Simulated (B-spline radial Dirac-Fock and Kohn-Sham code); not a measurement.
Internal conversion coefficients of At at 173 keV

Z = 85 (astatine), transition energy 173 keV. Calculated with an atomic code on a B-spline grid, using a Dirac-Hartree-Slater potential of the neutral atom with a Latter tail (no hole, which puts coefficients of high multipoles low close above an edge), finite nucleus with surface currents. Subshells that would emit electrons below 1 keV are left out.

Input file task.json (cfg lists n, l and occupation; rrms is the nuclear radius in fm):

```json
{"items": [{
  "Z": 85,
  "q": 0,
  "cfg": [[1, 0, 2], [2, 0, 2], [2, 1, 6], [3, 0, 2], [3, 1, 6], [3, 2, 10], [4, 0, 2], [4, 1, 6], [4, 2, 10], [4, 3, 14], [5, 0, 2], [5, 1, 6], [5, 2, 10], [6, 0, 2], [6, 1, 5]],
  "A": 210,
  "rrms": 5.5391,
  "do": "conversion",
  "gamma": [173.0],
  "edges": {"K": 95730.0, "L1": 17493.0, "L2": 16785.0, "L3": 14214.0, "M1": 4317.0, "M2": 4008.0, "M3": 3426.0, "M4": 2909.0, "M5": 2787.0, "N1": 1042.0, "N2": 886.0, "N3": 740.0, "N4": 533.0, "N5": 507.0, "N6": 210.0, "N7": 210.0, "O1": 195.0, "O2": 148.0, "O3": 115.0}
}]}
```

Command: `python xray2_run.py task.json out`

```csv
subshell,electron energy (keV),E3,E4,M1,M3,M5
K,77.27,0.503,1.20,2.08,25.0,159
L1,155.51,0.319,3.02,0.334,13.3,406
L2,156.22,4.74,49.5,0.0374,2.54,121
L3,158.79,2.32,22.0,0.00244,10.1,1350
M1,168.68,0.0966,0.989,0.0784,3.65,134
M2,168.99,1.30,14.4,0.00977,0.731,39.0
M3,169.57,0.653,6.37,0.000647,3.03,467
M4,170.09,0.0167,0.890,2.68e-05,0.0528,14.1
M5,170.21,0.0193,0.702,1.69e-05,0.0230,36.8
N1,171.96,0.0271,0.283,0.0207,1.00,38.6
N2,172.11,0.346,3.87,0.00256,0.196,10.8
N3,172.26,0.172,1.68,0.000167,0.806,129
N4,172.47,0.00480,0.260,7.63e-06,0.0154,4.21
N5,172.49,0.00556,0.204,4.75e-06,0.00668,11.0
N6,172.79,8.25e-06,0.000175,2.69e-08,1.53e-05,0.0324
N7,172.79,5.01e-06,0.000262,2.74e-08,1.41e-06,0.0251
total,,10.6,107,2.57,61.0,2960
```

Question: For a pure E4 transition, what fraction of decays emits a photon?

Answer: 1/(1 + α) = 0.00928 with the total α = 107; the total includes the outer subshells that are not listed.
